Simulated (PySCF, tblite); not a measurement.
Isomers of C5H12ClFSi2. All values are computed: GFN2-xTB (tblite) harmonic vibrations without scaling, gas phase. Against measured fundamentals such values can be off by several per cent, at times by over 20. Modes of hydrogen on silicon can be 10 to 20 % off. One conformer each.

Electronic energies: PBE0/pcSseg-1 single points on the GFN2-xTB geometries (PySCF, gas phase).

| SMILES | electronic energy, lowest = 0 (kJ/mol) |
| --- | --- |
| FC/C=C\[SiH2][C@H]([SiH3])CCl | 207.3 |
| CC(C)=C[SiH2][C@@H](F)[SiH2]Cl | 73.7 |
| CC(C)=C[SiH2][Si@@H](F)CCl | 0.0 |
| CC[C@@H]1[SiH2][Si@@H](CCl)[C@H]1F | 187.0 |

Q: How do GFN2-xTB zero-point energies change the relative energies?

A: 
```json
{"SMILES": "CC(C)=C[SiH2][Si@@H](F)CCl", "ZPE (kJ/mol)": "399.2", "of it from modes above 1550 cm⁻¹": "212.0", "electronic (kJ/mol)": "0.0", "with ZPE, lowest = 0 (kJ/mol)": "0.0", "lowest mode (cm⁻¹)": "2i", "rings": "0"}
{"SMILES": "CC(C)=C[SiH2][C@@H](F)[SiH2]Cl", "ZPE (kJ/mol)": "393.4", "of it from modes above 1550 cm⁻¹": "207.9", "electronic (kJ/mol)": "73.7", "with ZPE, lowest = 0 (kJ/mol)": "67.9", "lowest mode (cm⁻¹)": "22", "rings": "0"}
{"SMILES": "CC[C@@H]1[SiH2][Si@@H](CCl)[C@H]1F", "ZPE (kJ/mol)": "404.7", "of it from modes above 1550 cm⁻¹": "200.2", "electronic (kJ/mol)": "187.0", "with ZPE, lowest = 0 (kJ/mol)": "192.6", "lowest mode (cm⁻¹)": "7i", "rings": "1"}
{"SMILES": "FC/C=C\\[SiH2][C@H]([SiH3])CCl", "ZPE (kJ/mol)": "387.8", "of it from modes above 1550 cm⁻¹": "201.7", "electronic (kJ/mol)": "207.3", "with ZPE, lowest = 0 (kJ/mol)": "195.9", "lowest mode (cm⁻¹)": "34", "rings": "0"}
```

The zero-point energies span 16.9 kJ/mol, from `FC/C=C\[SiH2][C@H]([SiH3])CCl` to `CC[C@@H]1[SiH2][Si@@H](CCl)[C@H]1F`. Slightly imaginary modes are left out of the zero-point energy: `CC(C)=C[SiH2][Si@@H](F)CCl` 1.5i cm⁻¹ and `CC[C@@H]1[SiH2][Si@@H](CCl)[C@H]1F` 7.1i cm⁻¹. The order is unchanged.

Q: And how do the electronic energies of GFN2-xTB itself compare?

A: `CC(C)=C[SiH2][Si@@H](F)CCl` 0.0; `CC(C)=C[SiH2][C@@H](F)[SiH2]Cl` 37.2; `CC[C@@H]1[SiH2][Si@@H](CCl)[C@H]1F` 177.5; `FC/C=C\[SiH2][C@H]([SiH3])CCl` 175.9 kJ/mol, lowest = 0. Against the energies above, taken from the same isomer `CC(C)=C[SiH2][Si@@H](F)CCl`, the largest difference is 36.5 kJ/mol.

Wall times with 21 atoms in the input: PBE0/pcSseg-1 NMR shielding in PySCF (4 runs), 57 s to 2.1 min each. They ran on one thread of Arm Neoverse N1 or Arm Neoverse V2. The hosts were shared, so the times are rough.
